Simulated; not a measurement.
Reactions of C₂H₅FGeO (`C[C](=O)[GeH2][F]`).

Computed with an electronic-structure code on PBE0-D4/def2-TZVP structures; ΔE is electronic, products minus reactants. CCSD(T)/CBS adds triple-zeta CCSD(T) − MP2 to the extrapolated MP2 energy (def2 sets, frozen cores). This one scheme is used for every species. Functionals use def2-TZVPP. B3LYP here is the variant with VWN-RPA as its local correlation; programs differ in this. For Ge outer-core shells are correlated without core-valence functions, which leaves a few kJ/mol of doubt a bond. Scalar relativity is left out up to krypton. One conformer a species, not always the lowest.

```tsv
reaction	CCSD(T)/CBS(def2) (kJ/mol)
`C[C](=O)[GeH2][F]` + `[CH3][GeH3]` → `[F][GeH2][CH2][GeH3]` + `CC=O`	-21
`C[C](=O)[GeH2][F]` + `BO` → `B[O][GeH2][F]` + `CC=O`	?
`C[C](=O)[GeH2][F]` + H₂S → `[F][GeH2][SH]` + `CC=O`	-70
`C[C](=O)[GeH2][F]` + `NC(O)O` → `N[CH](O)[GeH2][F]` + `CC(=O)O`	-55
`C[C](=O)[GeH2][F]` + H–F → `CC(=O)F` + `[F][GeH3]`	-19
`C[C](=O)[GeH2][F]` + `CCl` → `[F][GeH2][CH2]Cl` + `CC=O`	?
`C[C](=O)[GeH2][F]` + HCl → `[F][GeH2][Cl]` + `CC=O`	?
`C[C](=O)[GeH2][F]` + `O[SiH3]` → `[F][GeH2][O][SiH3]` + `CC=O`	-75
`C[C](=O)[GeH2][F]` + `C=CC` → `C=C(C)C(C)=O` + `[F][GeH3]`	-23
```

Fill in the missing values. (Best estimate.)

The program gave: `C[C](=O)[GeH2][F]` + `BO` → `B[O][GeH2][F]` + `CC=O`: -55.6 kJ/mol; `C[C](=O)[GeH2][F]` + `CCl` → `[F][GeH2][CH2]Cl` + `CC=O`: -1.1 kJ/mol; `C[C](=O)[GeH2][F]` + HCl → `[F][GeH2][Cl]` + `CC=O`: -93.5 kJ/mol.

Largest T1 diagnostic: 0.015, for `CC(=O)O`.

Wall times of runs on species here (2 to 14 atoms): PBE0-D4/def2-TZVPP single point (22 runs), 0.15 to 6 s each; PBE0-D4/def2-TZVP vibrational analysis (18 runs), 1.2 s to 2.6 min each. They ran on 2 to 4 threads of various AMD EPYC, Arm Neoverse and Intel Xeon processors (where recorded). Some hosts were shared with other jobs. The program was a development build.
